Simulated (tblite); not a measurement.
Species: C5H12OP2.
Geometry (GFN2-xTB, Å), atoms numbered from 1 in this order:
```
atom  x, y, z in Å
C1    -2.7328    0.6736    1.3149
C2    -1.2703    0.5551    0.9945
O3    -0.4034    0.9602    1.7352
C4    -0.9119   -0.1259   -0.2915
P5     0.6411   -1.1240    0.0463
C6     0.7171   -1.9943   -1.5884
C7     1.9009    0.1907   -0.3209
P8     1.6820    1.7682    0.6584
H9    -3.1445   -0.3227    1.4664
H10   -2.8764    1.2625    2.2166
H11   -3.2603    1.1338    0.4820
H12   -0.6759    0.6372   -1.0398
H13   -1.7174   -0.7624   -0.6612
H14   -0.0364   -2.7795   -1.6072
H15    0.5509   -1.3103   -2.4200
H16    1.6953   -2.4598   -1.6930
H17    1.8564    0.4591   -1.3839
H18    2.8887   -0.2293   -0.1091
H19    2.1151    1.2595    1.8728
H20    2.9765    2.2188    0.3251
```

Computed with GFN2-xTB (tblite): harmonic, unscaled wavenumbers at the GFN2-xTB geometry, gas phase. Errors from tens to a few hundred cm⁻¹ against measured bands are possible. Modes of hydrogen on phosphorus can be 10 to 20 % off. One conformer, not necessarily the lowest.

Harmonic wavenumbers (cm⁻¹): 35.0, 70.6, 101.6, 123.1, 134.8, 177.2, 189.9, 216.5, 257.7, 290.3, 367.2, 407.0, 480.7, 549.8, 634.6, 677.8, 721.2, 730.7, 752.6, 777.9, 842.0, 854.8, 887.0, 903.0, 913.1, 948.5, 990.4, 1055.2, 1079.4, 1130.5, 1139.1, 1154.8, 1230.4, 1322.4, 1364.5, 1385.3, 1401.5, 1443.8, 1447.6, 1454.1, 1460.3, 1721.2, 2189.0, 2377.1, 2884.8, 2920.9, 2927.0, 2973.2, 2984.5, 3012.5, 3017.7, 3021.0, 3029.8, 3059.6.

A = 1542, B = 1280, C = 768.8 MHz; mass 150.036 u (most abundant isotopes); point group C1, symmetry number 1.

What is the zero-point energy?

½Σν̃ = 34111 cm⁻¹ = 97.53 kcal/mol.

Give the ideal-gas entropy at 273.15 K and 1 bar in the rigid-rotor, harmonic-oscillator model (classical rotation).

Translation 40.52, rotation 29.48, vibration 32.30: S = 102.3 cal/(mol K).

And Cp and H(273.15 K) − H(0)?

Cp = 40.08 cal/(mol K), of which vibrations give 32.13 (their classical limit is 54 R = 107.3); H(273.15 K) − H(0) = 6.77 kcal/mol without the zero-point energy, 4.60 from vibrations.

Which modes carry the vibrational entropy at 273.15 K?

35.0 cm⁻¹: 5.35; 70.6 cm⁻¹: 3.96; 101.6 cm⁻¹: 3.25; 123.1 cm⁻¹: 2.88; 134.8 cm⁻¹: 2.71; 177.2 cm⁻¹: 2.19 cal/(mol K); the other 48 give 11.94 together.

Blend soft modes into free rotors: weight 1/[1 + (100 cm⁻¹/ν̃)⁴] for the oscillator and the rest for a rotor with moment μB/(μ + B), μ = h/(8π²ν), B = 10⁻⁴⁴ kg m². What vibrational entropy results?

29.74 cal/(mol K) in place of 32.30, which changes −T·S at 273.15 K by +0.70 kcal/mol.

How do the functions run with temperature in this model?

| T (K) | S (cal/(mol K)) | Cp (cal/(mol K)) | H − H(0) (kcal/mol) | G − H(0) (kcal/mol) | ln q(vib) |
| --- | --- | --- | --- | --- | --- |
| 100 | 72.9 | 21.6 | 1.44 | -5.85 | 2.23 |
| 200 | 91.1 | 32.1 | 4.13 | -14.09 | 5.48 |
| 300 | 106.2 | 43.0 | 7.89 | -23.97 | 8.61 |
| 500 | 132.8 | 61.8 | 18.47 | -47.94 | 14.60 |
| 800 | 166.1 | 79.7 | 39.91 | -92.95 | 22.94 |
| 1000 | 184.7 | 87.5 | 56.67 | -128.07 | 28.03 |

q(vib) and H(0) count from the zero-point level.

What must be added to the electronic energy to get the Gibbs energy at 273.15 K and 1 bar?

ZPE + [H(273.15 K) − H(0)] − T·S = 97.53 + 6.77 − 27.94 = 76.36 kcal/mol.

Hindered rotation and anharmonicity are outside this model. Other conformers, if any are populated, would add a mixing term that is left out. The structure is chiral; the term R ln 2 for an equal mix with its mirror image is left out.

Timing: the GFN2-xTB harmonic vibrations run behind this (20 atoms in its input) needed 0.53 s of wall time on one thread of AMD EPYC 9R45. The host was shared with other jobs.
